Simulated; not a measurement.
`C=C([SiH3])[TeH]` + `CCl` → `ClC[TeH]` + `C=C[SiH3]`  (formal exchange of groups at a Te–C bond)

Calculated with an electronic-structure code (gas phase, PBE0-D4/def2-TZVP geometries, no zero-point term in ΔE). CCSD(T)/CBS adds triple-zeta CCSD(T) − MP2 to the extrapolated MP2 energy (def2 sets, frozen cores). This one scheme is used for every species. Elements past krypton have def2 core potentials. For Te outer-core shells are correlated without core-valence functions, which leaves a few kJ/mol of doubt a bond.

```tsv
species	CCSD(T)/CBS(def2) energy (Eh)
`C=C([SiH3])[TeH]`	-636.48095
`CCl`	-499.63220
`ClC[TeH]`	-767.34295
`C=C[SiH3]`	-368.76077
```

(1) Work out ΔE.

(2) What do rigid-rotor, harmonic-oscillator terms from PBE0-D4/def2-TZVP frequencies (298.15 K, 1 bar) make of the CCSD(T)/CBS value? (Estimate.)

Largest T1 diagnostic among the species: 0.012.

## Answers

(1) ΔE = (-767.34295) + (-368.76077) − (-636.48095) − (-499.63220) = 0.00943 Eh = +5.9 kcal/mol.

(2) Computed: ΔZPE = 0.0 kcal/mol, ΔH = +5.7 kcal/mol, ΔS = 11 J/(mol·K), ΔG = +4.9 kcal/mol.

Leaving LDA and LC-ωPBE aside and taking each functional with its dispersion term where it has one, the values, not all of them listed here, spread over 1.3 kcal/mol, from ωB97X-V to revPBE-D4. LDA lies +0.9 kcal/mol from PBE without D4. The D4 term adds +1.4 kcal/mol with B3LYP and +0.8 kcal/mol with PBE0; it sums over pairs of atoms, weighted by their polarisabilities, and B3LYP, whose exchange is more repulsive, gets the larger term.

B3LYP here is the variant with VWN-RPA as its local correlation; programs differ in this.

Wall-clock times of runs on species here (5 to 10 atoms): PBE0-D4/def2-TZVP relaxation (4 runs), 6.5 to 28 s each; PBE0-D4/def2-TZVP vibrational analysis (4 runs), 16 s to 1.9 min each. They ran on 2 to 4 threads of Arm Neoverse V1 or Arm Neoverse V2 (where recorded). Some hosts were shared, and the program was a development build.
